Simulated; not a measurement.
Values are calculated unless marked as measured or tabulated.
Species: Sg IV. Configuration: [Rn] 5f14 6d2 6f1 (not the ground configuration).

Code: a radial shooting solver on a logarithmic mesh with Libxc functionals. Model: scalar-relativistic Kohn-Sham, PBE, spin-polarised, spherical densities, finite nucleus; open shells are filled with parallel spins first (spin-orbit coupling, left out, can overturn this in heavy ions); Fermi nuclear charge, rms radius 5.97 fm (estimated from 0.836 A^(1/3) + 0.57 fm).

Energy parts (eV):
| part | energy |
|---|---|
| total | -1100750.18 |
| kinetic | 1394484.38 |
| electron-nucleus | -2874397.26 |
| Hartree | 395847.03 |
| exchange-correlation | -16684.34 |

Orbitals (lengths in bohr, moments of r in powers of bohr; r(max) is where P^2 peaks; r(90%) holds 90 % of the orbital's charge):
orbital,occ.,eigenvalue (eV),r(90%),<r>,r(max),<r^2>
1s down,1,-165734.3,0.0205,0.01087,0.006076,0.0001702
1s up,1,-165734.3,0.0205,0.01087,0.006076,0.0001702
2s up,1,-32878.37,0.0718,0.04558,0.03813,0.002493
2s down,1,-32878.32,0.0718,0.04558,0.03813,0.002493
2p up,3,-25636.04,0.0734,0.04465,0.03432,0.002455
2p down,3,-25635.99,0.0734,0.04465,0.03432,0.002455
3s up,1,-8691.758,0.174,0.1184,0.1094,0.01609
3s down,1,-8691.740,0.174,0.1184,0.1094,0.01609
3p up,3,-6741.495,0.189,0.1263,0.1161,0.01853
3p down,3,-6741.477,0.189,0.1263,0.1161,0.01853
3d up,5,-5413.321,0.179,0.1159,0.09577,0.01569
3d down,5,-5413.283,0.179,0.1159,0.09577,0.01569
4s up,1,-2421.798,0.362,0.2530,0.2424,0.07227
4s down,1,-2421.755,0.362,0.2530,0.2424,0.07227
4p up,3,-1788.960,0.403,0.2796,0.2667,0.08872
4p down,3,-1788.922,0.403,0.2796,0.2667,0.08871
4d up,5,-1282.777,0.425,0.2886,0.2692,0.09568
4d down,5,-1282.731,0.425,0.2886,0.2692,0.09567
4f up,7,-791.3119,0.421,0.2762,0.2283,0.08818
4f down,7,-791.2672,0.421,0.2762,0.2283,0.08818
5s up,1,-612.2675,0.712,0.5059,0.4875,0.2861
5s down,1,-612.1552,0.712,0.5059,0.4875,0.2862
5p up,3,-405.5314,0.821,0.5794,0.5516,0.3767
5p down,3,-405.4358,0.821,0.5794,0.5516,0.3767
5d up,5,-226.7639,0.957,0.6616,0.6103,0.4964
5d down,5,-226.6721,0.956,0.6614,0.6104,0.4961
6s up,1,-124.0875,1.53,1.079,0.9981,1.298
6s down,1,-123.4952,1.52,1.075,0.9964,1.287
6p up,3,-73.5107,1.93,1.350,1.215,2.041
6p down,3,-72.2965,1.92,1.341,1.209,2.013
5f up,7,-63.1983,1.33,0.8595,0.7031,0.8739
5f down,7,-62.9014,1.32,0.8547,0.7027,0.8623
6d up,2,-33.8300,2.82,1.911,1.630,4.143
6d down,0,-31.9759,2.80,1.899,1.614,4.089
6f up,1,-12.4024,5.85,3.959,3.448,17.72

The highest occupied level is 6f up at -12.402 eV. The configuration is held as typed, so some empty levels lie below it. Spin moment in Bohr magnetons: 3. The electron density at the nucleus is 2.341e+07 e/bohr^3 (large components only). Summed over all electrons, <r^2> = 63.89 bohr^2, which gives a Langevin (diamagnetic) susceptibility term of -50.6 x 10^-6 cm^3/mol.

Run time: the calculation behind this took 0.54 s of wall time on one thread (processor not recorded).
